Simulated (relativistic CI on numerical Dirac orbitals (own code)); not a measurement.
Line list: Forbidden lines, Cn20+

Computed by Dirac-Coulomb-Breit CI, orbitals from a KLI potential per configuration, model QED, unscaled Slater integrals (own radial code, finite nucleus).

Configuration list (outside the closed core [Xe] 4f14 5d10 6p6): 5f6.6s2, 5f8, 5f7.6s, 5f7.7s, 5f4.6s2.7s2, 5f6.7s2. Levels of other configurations are missing.

```csv
λ vac (nm),Lower,Upper,Type,A (s⁻¹),gf,Branching (%)
130.23,5f6.6s2 7F_2 [3],5f6.6s2 5G_2 [22],M1,2.54e+03,3.22e-06,41.1
139.60,5f6.6s2 7F_3 [5],5f6.6s2 5G_3 [26],M1,1.13e+03,2.30e-06,19.5
141.59,5f6.6s2 7F_3 [5],5f6.6s2 3G_4 [25],M1,7.44e+02,2.01e-06,60.3
148.65,5f6.6s2 5G_5 [7],5f6.6s2 3I_6 [30],M1,4.33e+02,1.87e-06,86.9
150.41,5f6.6s2 5D_1 [2],5f6.6s2 3F_2 [9],M1,6.26e+03,1.06e-05,89.5
154.80,5f6.6s2 7F_3 [5],5f6.6s2 5G_2 [22],M1,3.06e+03,5.49e-06,49.5
155.87,5f6.6s2 7F_4 [6],5f6.6s2 3H_5 [27],M1,1.69e+03,6.77e-06,83.8
157.44,5f6.6s2 5G_5 [7],5f6.6s2 5K_6 [28],M1,2.26e+03,1.09e-05,80.8
158.06,5f6.6s2 7F_4 [6],5f6.6s2 5G_3 [26],M1,4.56e+03,1.20e-05,78.9
161.72,5f6.6s2 7F_3 [5],5f6.6s2 3F_3 [20],M1,8.15e+02,2.24e-06,76.2
162.54,5f6.6s2 3H_6 [4],5f6.6s2 3H_5 [17],M1,2.99e+03,1.30e-05,96.0
179.69,5f6.6s2 7F_3 [5],5f6.6s2 5D_2 [16],M1,1.78e+03,4.31e-06,67.9
181.13,5f6.6s2 5D_1 [2],5f6.6s2 7F_0 [8],M1,1.14e+04,5.61e-06,100.0
182.87,5f6.6s2 7F_4 [6],5f6.6s2 5H_4 [21],M1,5.45e+02,2.46e-06,50.4
184.85,5f6.6s2 7F_2 [3],5f6.6s2 7F_1 [12],M1,5.43e+03,8.34e-06,91.6
188.15,5f6.6s2 3H_6 [4],5f6.6s2 5L_7 [15],M1,2.74e+03,2.18e-05,98.9
192.60,5f6.6s2 5G_5 [7],5f6.6s2 5H_4 [21],M1,4.85e+02,2.43e-06,44.9
198.03,5f6.6s2 7F_2 [3],5f6.6s2 7F_3 [11],M1,2.68e+03,1.10e-05,69.8
217.34,5f6.6s2 7F_3 [5],5f6.6s2 7F_4 [13],M1,1.22e+03,7.79e-06,43.8
231.10,5f6.6s2 5D_0 [1],5f6.6s2 5D_1 [2],M1,3.41e+03,8.19e-06,100.0
236.61,5f6.6s2 7F_2 [3],5f6.6s2 3F_2 [9],M1,7.11e+02,2.98e-06,10.2
247.38,5f6.6s2 7F_4 [6],5f6.6s2 7F_5 [14],M1,6.36e+02,6.42e-06,22.6
250.20,5f6.6s2 3H_6 [4],5f6.6s2 5G_6 [10],M1,2.90e+03,3.54e-05,96.4
258.93,5f6.6s2 5G_6 [10],5f6.6s2 5K_6 [28],M1,3.51e+02,4.59e-06,12.5
261.05,5f6.6s2 7F_3 [5],5f6.6s2 7F_3 [11],M1,1.10e+03,7.84e-06,28.5
265.53,5f6.6s2 5G_5 [7],5f6.6s2 7F_5 [14],M1,2.15e+03,2.50e-05,76.4
265.63,5f6.6s2 7F_4 [6],5f6.6s2 7F_4 [13],M1,1.46e+03,1.39e-05,52.3
309.39,5f6.6s2 7F_3 [11],5f6.6s2 3G_4 [25],M1,4.26e+02,5.50e-06,34.6
317.68,5f6.6s2 5G_6 [10],5f6.6s2 5H_6 [23],M1,6.88e+02,1.35e-05,81.3
412.89,5f6.6s2 5D_1 [2],5f6.6s2 7F_2 [3],M1,6.85e+02,8.76e-06,99.8
```

Terms are leading LS components. Brackets give the number of a level in order of energy, since labels repeat. The list gives strong lines, with weight on those to low levels, among the lowest 200 of 2300 levels, so that lines to higher ones, which can be the strongest, are missing. Levels whose partners in the same complex of configurations lie outside the list can be far off, and so can their lines. Rates are taken at the computed energies, electric ones in the length gauge.

At this charge energies of transitions that change n are usually good to better than 1 %, and those within a shell (Δn = 0) to a few per cent. Terms inside the open d or f shell come out 10 to 20 % too wide with unscaled integrals.

LS names give the leading component of a level, which can be under half, so a name can repeat, a term be missing and a line seem to break the LS rules.

The run behind this took 1.7 s of wall time on one thread (processor not recorded).
